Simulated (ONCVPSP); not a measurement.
## Building the ONCV potential for Lr (Z = 103) (PBEsol, scalar-relativistic).

lawrencium (Lr), optimised norm-conserving Vanderbilt (ONCV), made with ONCVPSP 4.0.1 (PBEsol, scalar-relativistic). Core [Rn], reference 5f14 7s2 7p1. Waves: 7s: rc 2.75 bohr, ncon 4, nbas 8, qcut 1.9 1/bohr, 1 projector; 7p: rc 4.00 bohr, ncon 4, nbas 8, qcut 2.1 1/bohr, 2 projectors, debl 1 Ha; d scattering state at 0.04 Ha: rc 3.60 bohr, ncon 4, nbas 8, qcut 2.4 1/bohr, 3 projectors, debl 2.1 Ha; 5f: rc 0.80 bohr, ncon 4, nbas 7, qcut 12.1 1/bohr, local. Local part: the f channel. Core correction: polynomial model core, fcfact 0.25.

In the d channel the program set the typed energies aside and used -0.110, 1.990, 4.090 Ha.

All-electron outer shells of the reference configuration (PBEsol, scalar-relativistic, ld1.x):

```json
{"shell": "6p", "level (eV)": "-32.43", "outermost node (bohr)": "0.72", "outermost maximum (bohr)": "1.32"}
{"shell": "5f", "level (eV)": "-14.34", "outermost node (bohr)": "0.35", "outermost maximum (bohr)": "0.76"}
{"shell": "7s", "level (eV)": "-6.61", "outermost node (bohr)": "1.40", "outermost maximum (bohr)": "2.83"}
{"shell": "7p", "level (eV)": "-1.90", "outermost node (bohr)": "1.84", "outermost maximum (bohr)": "4.27"}
```

Task: Estimate the cutoffs (Ha) at which the residual kinetic energy of the hardest occupied pseudo-wave falls to 1 and 0.1 mHa per electron.

Result: 287 Ha and 330 Ha.

Task: What does a ghost test show?

Result: Ghosts flagged at negative energy: s at -1149.0 eV, s at -358.4 eV, p at -476.7 eV, p at -59.9 eV, d at -132.7 eV and 1 more; no localised positive-energy state flagged. A true bound ghost makes a file unfit for plane-wave use.

Task: Which valence shell sets the plane-wave cutoff?

Result: 5f: 287 Ha for 1 mHa per electron, against 9 Ha for 7s.

Its largest configuration-test error is +9.4 meV (5f14 6d0.5 7s1.5 7p1). 2 of 4 tests not solved or not reliable.

Run time: the ONCVPSP run behind this took 11 s of wall time on one thread (processor not recorded).
